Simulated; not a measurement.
Computed with an electronic-structure code on PBE0-D4/def2-TZVP structures; ΔE is electronic, products minus reactants. CCSD(T)/CBS adds triple-zeta CCSD(T) − MP2 to the extrapolated MP2 energy (def2 sets, frozen cores). This one scheme is used for every species. DFT in def2-TZVPP. Each species was taken in one conformer, which may not be the lowest.

Reaction (ligand exchange at the Si–C bond): `CC[SiH2]SC` + `BO` → `BO[SiH2]SC` + `CC`

```
          level  ΔE (kJ/mol)
        ωB97X-V        -94.7
            PBE        -86.0
CCSD/def2-TZVPP        -98.0
   HF/CBS(def2)       -119.9
```

Question: What does CCSD(T)/CBS give? (An estimate is asked.)

Answer: The calculation gave: -95.5 kJ/mol. The listed levels differ from it by 0.8, 9.5, -2.5, -24.4 kJ/mol.

Largest T1 diagnostic among the species: 0.014.

The D4 term adds +4.6 kJ/mol with B3LYP and +2.7 kJ/mol with PBE0; it sums over pairs of atoms, weighted by their polarisabilities, and B3LYP, whose exchange is more repulsive, gets the larger term. From PBE to PBE0 (25 % exact exchange), in def2-TZVPP and without D4, ΔE moves by −3.7 kJ/mol. In def2-TZVPP, CCSD(T) changes the Hartree–Fock value by +22.8 kJ/mol (the triples alone add +2.9 kJ/mol) and MP2 changes it by +22.8 kJ/mol.

B3LYP here is the variant with VWN-RPA as its local correlation; programs differ in this.

CCSD(T)/CBS has its own doubt, a few kJ/mol and more with outer-core shells, so smaller differences from it don't rank the levels.

Wall times of runs on species here (5 to 15 atoms): PBE0-D4/def2-TZVPP single point (4 runs), 0.65 to 6 s each on 2 to 4 threads, plus one NVIDIA H100 GPU for one of the runs; PBE0-D4/def2-TZVP vibrational analysis (2 runs), 13 to 20 s each on 2 threads. They ran on AMD EPYC 7R13 or Arm Neoverse N1 (where recorded). Some hosts and some GPUs were shared with other jobs. The program was a development build.
